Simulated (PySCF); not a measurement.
## A survey of $^{17}$O NMR shifts

Level of theory: GFN2-xTB structure, NMR shieldings at PBE0/pcSseg-1/GIAO, in PySCF (one computed conformer, isolated molecule, one averaged value for each set of equivalent atoms, non-relativistic).

Shieldings were converted by a linear fit to measured shifts: $^{17}$O (scatter 10.7 ppm rms, 12.2 ppm with the 3 outliers that the fit left out vs liquid water, solution or neat liquid). A few per cent of atoms miss by over 2 rms, more outside the fitted compound classes.

**Question.** Give the $^{17}$O shifts of `CCC[Si@@H]1CC[C@H]1OC=O`, `CS(=O)(=O)OCF`.

**Answer.** 
| compound | environment | δ (ppm) |
| --- | --- | --- |
| [CH3:1][CH2:2][CH2:3][Si@@H:4]1[CH2:5][CH2:6][C@H:7]1[O:8][CH:9]=[O:10] | O10: ester carbonyl oxygen | 347.6 |
| [CH3:1][CH2:2][CH2:3][Si@@H:4]1[CH2:5][CH2:6][C@H:7]1[O:8][CH:9]=[O:10] | O8: ester alkoxy oxygen | 179.6 |
| [CH3:1][S:2](=[O:3])(=[O:4])[O:5][CH2:6][F:7] | O5: oxygen bonded to C, S | 179.6 |
| [CH3:1][S:2](=[O:3])(=[O:4])[O:5][CH2:6][F:7] | O3/4: S=O oxygen (×2) | 172.2 |

**Question.** Match the shifts 366.6, 261.5, 114.7, 75.3 ppm to `CCO/C([SiH3])=C\[SiH](F)F`, `Nc1cccc(O)c1`, `C#CCN(C=C)C=O`, `FC(F)(F)c1nnco1`.

**Answer.** 366.6: C#CCN(C=C)C=O (amide-type carbonyl oxygen); 261.5: FC(F)(F)c1nnco1 (aromatic ring oxygen); 114.7: CCO/C([SiH3])=C\[SiH](F)F (ether oxygen); 75.3: Nc1cccc(O)c1 (phenol-type oxygen).

Timing: 6 timed runs behind this (PBE0/pcSseg-1 NMR shielding; inputs of 10 to 24 atoms) took 12 s to 2 min of wall time each (median 42 s), on one thread of various Arm Neoverse and Intel Xeon processors (where recorded). Some hosts were shared, so the times are rough.
